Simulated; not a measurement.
Input (MP2/def2-TZVP):

Input:
```yaml
crystal:
  periodic: [false, false, false]
  atoms:
    - {symbol: Ge, position_ang: [-0.38631198, 0.31693789, -0.30276315]}
    - {symbol: O, position_ang: [-1.59573108, -0.84364772, -0.35082464]}
    - {symbol: Cl, position_ang: [1.47810778, -0.19957827, 0.73500107]}
basis:
  gaussian:
    orbitals: def2-TZVP
magnetization: {spin_polarized: true, initial_magnetization: 1}
correlation: {method: mp2, electrons: outside_noble_gas}
relax: {f_tol: 0.003, max_steps: 100}
```

Output:

```
Functional definition: HF
these checks for a lower state are left out or cut short: cluster_reference
integrals: 0.10 GiB planned
795 factors; integrals over basis functions are off by at most 2.8e-4 eV
mean field: 0.46 GiB planned
mean field evaluation 1: about -71009.5048 eV, gradient 3.5e1 eV
mean field evaluation 2: about -71009.5069 eV, gradient 3.5e1 eV
mean field evaluation 4: about -71014.9906 eV, gradient 3.5e0 eV
mean field evaluation 8: about -71015.3143 eV, gradient 1.1e0 eV
mean field evaluation 16: about -71015.6939 eV, gradient 2.6e-5 eV
mean field evaluation 32: about -71015.0250 eV, gradient 6.6e-1 eV
mean field evaluation 64: about -71015.6650 eV, gradient 1.2e0 eV
mean field evaluation 96: about -71015.2053 eV, gradient 1.4e0 eV
mean field -71015.69391621 eV, -2609.7786152545 hartree, gradient 2.3e-6 eV, S^2 0.789159; 13 other end points of the search recorded, 0 dependent functions left out
20 core orbitals not correlated
reference -71015.69391621 eV, -2609.7786152545 hartree; 9, 8 occupied and 87, 88 virtual orbitals, 795 factors
densities: 0.39 GiB planned
second order -12.71917668 eV of doubles, -0.00000000 eV of singles
the calculation of the forces begins
relax step   1: F+E_penalty+E_count = -71028.41309289 eV  Δ(F+E_penalty+E_count) = +0.000e0 eV  max|allowed force component| = 7.540e-1 eV/Å  Δτ_max = 0.0000 Å  (509 SCF iters, accepted)
these checks for a lower state are left out or cut short: starts, cluster_reference, orbital_swaps, neighbouring_geometries, increment
integrals: 0.10 GiB planned
795 factors; integrals over basis functions are off by at most 2.7e-4 eV
mean field: 0.46 GiB planned
mean field -71015.81591970 eV, -2609.7830988002 hartree, gradient 7.8e-6 eV, S^2 0.781079; 0 other end points of the search recorded, 0 dependent functions left out
20 core orbitals not correlated
reference -71015.81591970 eV, -2609.7830988002 hartree; 9, 8 occupied and 87, 88 virtual orbitals, 795 factors
densities: 0.40 GiB planned
second order -12.63176225 eV of doubles, -0.00000000 eV of singles
the calculation of the forces begins
mean field evaluation 128: about -71015.8159 eV, gradient 7.8e-6 eV
relax step   2: F+E_penalty+E_count = -71028.44768195 eV  Δ(F+E_penalty+E_count) = -3.459e-2 eV  max|allowed force component| = 1.093e0 eV/Å  Δτ_max = 0.0507 Å  (57 SCF iters, accepted)
these checks for a lower state are left out or cut short: starts, cluster_reference, orbital_swaps, neighbouring_geometries, increment
integrals: 0.10 GiB planned
795 factors; integrals over basis functions are off by at most 2.6e-4 eV
mean field: 0.46 GiB planned
mean field -71015.98200417 eV, -2609.7892022917 hartree, gradient 1.9e-6 eV, S^2 0.771656; 0 other end points of the search recorded, 0 dependent functions left out
20 core orbitals not correlated
reference -71015.98200417 eV, -2609.7892022917 hartree; 9, 8 occupied and 87, 88 virtual orbitals, 795 factors
densities: 0.40 GiB planned
second order -12.53845204 eV of doubles, -0.00000000 eV of singles
the calculation of the forces begins
relax step   3: F+E_penalty+E_count = -71028.52045621 eV  Δ(F+E_penalty+E_count) = -7.277e-2 eV  max|allowed force component| = 1.402e0 eV/Å  Δτ_max = 0.0687 Å  (62 SCF iters, accepted)
these checks for a lower state are left out or cut short: starts, cluster_reference, orbital_swaps, neighbouring_geometries, increment
integrals: 0.10 GiB planned
795 factors; integrals over basis functions are off by at most 2.6e-4 eV
mean field: 0.46 GiB planned
mean field -71016.10098645 eV, -2609.7935748100 hartree, gradient 1.7e-6 eV, S^2 0.765725; 0 other end points of the search recorded, 0 dependent functions left out
20 core orbitals not correlated
reference -71016.10098645 eV, -2609.7935748100 hartree; 9, 8 occupied and 87, 88 virtual orbitals, 795 factors
densities: 0.40 GiB planned
second order -12.49535421 eV of doubles, -0.00000000 eV of singles
the calculation of the forces begins
relax step   4: F+E_penalty+E_count = -71028.59634067 eV  Δ(F+E_penalty+E_count) = -7.588e-2 eV  max|allowed force component| = 9.970e-1 eV/Å  Δτ_max = 0.0827 Å  (59 SCF iters, accepted)
these checks for a lower state are left out or cut short: starts, cluster_reference, orbital_swaps, neighbouring_geometries, increment
integrals: 0.10 GiB planned
795 factors; integrals over basis functions are off by at most 2.9e-4 eV
mean field: 0.46 GiB planned
mean field -71016.06189667 eV, -2609.7921382870 hartree, gradient 2.1e-6 eV, S^2 0.763713; 0 other end points of the search recorded, 0 dependent functions left out
20 core orbitals not correlated
reference -71016.06189667 eV, -2609.7921382870 hartree; 9, 8 occupied and 87, 88 virtual orbitals, 795 factors
densities: 0.40 GiB planned
second order -12.52914735 eV of doubles, -0.00000000 eV of singles
the calculation of the forces begins
mean field evaluation 160: about -71016.0596 eV, gradient 3.1e-2 eV
relax step   5: F+E_penalty+E_count = -71028.59104402 eV  Δ(F+E_penalty+E_count) = +5.297e-3 eV  max|allowed force component| = 9.508e-1 eV/Å  Δτ_max = 0.1063 Å  (60 SCF iters, rejected (line search))
these checks for a lower state are left out or cut short: starts, cluster_reference, orbital_swaps, neighbouring_geometries, increment
integrals: 0.10 GiB planned
795 factors; integrals over basis functions are off by at most 2.7e-4 eV
mean field: 0.46 GiB planned
mean field -71016.12554042 eV, -2609.7944771517 hartree, gradient 2.1e-6 eV, S^2 0.763679; 0 other end points of the search recorded, 0 dependent functions left out
20 core orbitals not correlated
reference -71016.12554042 eV, -2609.7944771517 hartree; 9, 8 occupied and 87, 88 virtual orbitals, 795 factors
densities: 0.40 GiB planned
second order -12.50312287 eV of doubles, -0.00000000 eV of singles
the calculation of the forces begins
relax step   6: F+E_penalty+E_count = -71028.62866329 eV  Δ(F+E_penalty+E_count) = -3.232e-2 eV  max|allowed force component| = 2.640e-2 eV/Å  Δτ_max = 0.0450 Å  (56 SCF iters, accepted)
these checks for a lower state are left out or cut short: starts, cluster_reference, orbital_swaps, neighbouring_geometries, increment
integrals: 0.10 GiB planned
795 factors; integrals over basis functions are off by at most 2.7e-4 eV
mean field: 0.46 GiB planned
mean field -71016.12519432 eV, -2609.7944644329 hartree, gradient 1.4e-6 eV, S^2 0.763711; 0 other end points of the search recorded, 0 dependent functions left out
20 core orbitals not correlated
reference -71016.12519432 eV, -2609.7944644329 hartree; 9, 8 occupied and 87, 88 virtual orbitals, 795 factors
densities: 0.40 GiB planned
second order -12.50354907 eV of doubles, -0.00000000 eV of singles
the calculation of the forces begins
relax step   7: F+E_penalty+E_count = -71028.62874340 eV  Δ(F+E_penalty+E_count) = -8.011e-5 eV  max|allowed force component| = 1.028e-2 eV/Å  Δτ_max = 0.0034 Å  (44 SCF iters, accepted)
these checks for a lower state are left out or cut short: starts, cluster_reference, orbital_swaps, neighbouring_geometries, increment
integrals: 0.10 GiB planned
795 factors; integrals over basis functions are off by at most 2.7e-4 eV
mean field: 0.46 GiB planned
mean field -71016.12511049 eV, -2609.7944613519 hartree, gradient 1.9e-6 eV, S^2 0.763709; 0 other end points of the search recorded, 0 dependent functions left out
20 core orbitals not correlated
reference -71016.12511049 eV, -2609.7944613519 hartree; 9, 8 occupied and 87, 88 virtual orbitals, 795 factors
densities: 0.40 GiB planned
second order -12.50363997 eV of doubles, -0.00000000 eV of singles
the calculation of the forces begins
relax step   8: F+E_penalty+E_count = -71028.62875046 eV  Δ(F+E_penalty+E_count) = -7.061e-6 eV  max|allowed force component| = 5.370e-4 eV/Å  Δτ_max = 0.0011 Å  (46 SCF iters, accepted)
these checks for a lower state are left out or cut short: cluster_reference
integrals: 0.10 GiB planned
795 factors; integrals over basis functions are off by at most 2.7e-4 eV
mean field: 0.46 GiB planned
mean field evaluation 192: about -71007.3433 eV, gradient 3.7e1 eV
mean field evaluation 224: about -71016.1222 eV, gradient 1.6e-1 eV
mean field evaluation 256: about -71014.1848 eV, gradient 4.6e0 eV
mean field -71016.12511049 eV, -2609.7944613519 hartree, gradient 1.9e-6 eV, S^2 0.763709; 9 other end points of the search recorded, 0 dependent functions left out
20 core orbitals not correlated
reference -71016.12511049 eV, -2609.7944613519 hartree; 9, 8 occupied and 87, 88 virtual orbitals, 795 factors
densities: 0.40 GiB planned
second order -12.50363997 eV of doubles, -0.00000000 eV of singles
the calculation of the forces begins
Total energy: -71028.62875046 eV, -2610.2539616456 hartree
Atom 0 at    -0.390500     0.521404    -0.390068 Å, force     0.000537    -0.000003     0.000238 eV/Å
Atom 1 at    -1.416227    -0.935710    -0.233217 Å, force    -0.000398    -0.000255    -0.000069 eV/Å
Atom 2 at     1.302791    -0.311983     0.704698 Å, force    -0.000139     0.000258    -0.000169 eV/Å
Dipole moment:    -0.052833     0.390758    -0.186612 e Å
Checks for a lower state left out: cluster_reference
```

It need not be the lowest isomer of its formula.
